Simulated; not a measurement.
Start from `BCC(F)Br` and change one atom or group to get `FC([SiH3])Br`.

PBE0-D4/def2-TZVP geometries, multiplicity 1. Each molecule was computed in one conformer, which needn't be the lowest.

Scalar relativity is left out up to krypton.

```tsv
property	`BCC(F)Br`
HOMO–LUMO gap (PBE/def2-TZVPP) / eV	3.95
HOMO energy (B3LYP/def2-TZVPP) / eV	-7.88
size of the dipole moment (ωB97M-V/def2-TZVPP) / D	2.03
HOMO energy (PBE0/def2-TZVPP) / eV	-8.13
LUMO energy (PBE0/def2-TZVPP) / eV	-1.81
LUMO energy (B3LYP/def2-TZVPP) / eV	-2.05
```

**Question.** What does the change do to each property? (Estimate.)

**Answer.** The calculation gave: 
| property | `FC([SiH3])Br` | shift |
| --- | --- | --- |
| HOMO–LUMO gap (PBE/def2-TZVPP) / eV | 5.16 | 1.21 |
| HOMO energy (B3LYP/def2-TZVPP) / eV | -7.81 | 0.07 |
| size of the dipole moment (ωB97M-V/def2-TZVPP) / D | 1.74 | -0.29 |
| HOMO energy (PBE0/def2-TZVPP) / eV | -8.04 | 0.09 |
| LUMO energy (PBE0/def2-TZVPP) / eV | -0.61 | 1.20 |
| LUMO energy (B3LYP/def2-TZVPP) / eV | -0.87 | 1.18 |

With PBE0 the HOMO rises by 0.09 eV and the LUMO rises by 1.20 eV, so the gap widens by about 1.11 eV. PBE moves the HOMO by 0.07 eV and ωB97M-V by 0.12 eV. Dipoles are sizes alone; their direction can turn.

B3LYP here is the variant with VWN-RPA as its local correlation; programs differ in this.

Spin–orbit coupling is left out; it splits and shifts lone-pair levels of the heavy atoms by tenths of an eV.

Positive LUMOs are unbound, so they and the gaps depend on the basis.

Wall-clock times of runs on species here (8 to 10 atoms): PBE0-D4/def2-TZVPP single point (2 runs), 2.6 to 2.7 s each; wB97M-V/def2-TZVPP single point (2 runs), 9 to 11 s each; PBE0-D4/def2-TZVP relaxation (2 runs), 22 to 47 s each. They ran on 4 threads of Arm Neoverse V1 or Arm Neoverse V2. The hosts were shared, so the times are rough. The program was a development build.
